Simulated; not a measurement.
The numbers below are computed, except where a source is named.
Problem. The astatine ion At2+, [Hg] 6p3. Level of theory: non-relativistic Kohn-Sham, r2SCAN, spin-polarised, spherical densities, point nucleus; meta-GGA in the generalised Kohn-Sham scheme (a radial shooting solver on a logarithmic mesh with Libxc functionals). Every spin shell is full or empty, so the densities are truly spherical. Functionals are evaluated on that one density, not self-consistently. Rank these exchange functionals by their error against the exact value of the orbitals, and give that value: LDA, B88, PBEsol, revPBE, RPBE, PW91, WC, AM05, SOGGA, EV93, TPSS, SCAN, r2SCAN, TASK.

Solution. Exact: -379.824 hartree. From best to worst, with 100 (|E| - |E exact|)/|E exact| (equal figures are ties): PW91 0.00, SCAN +0.02, B88 +0.02, r2SCAN -0.21, RPBE -0.27, revPBE -0.30, TPSS -0.48, EV93 -0.57, WC -0.65, PBEsol -1.80, TASK -1.80, SOGGA -1.80, AM05 -3.56, LDA -3.75.

Timing: the run behind this took 0.42 s (wall time) on one thread (processor not recorded).
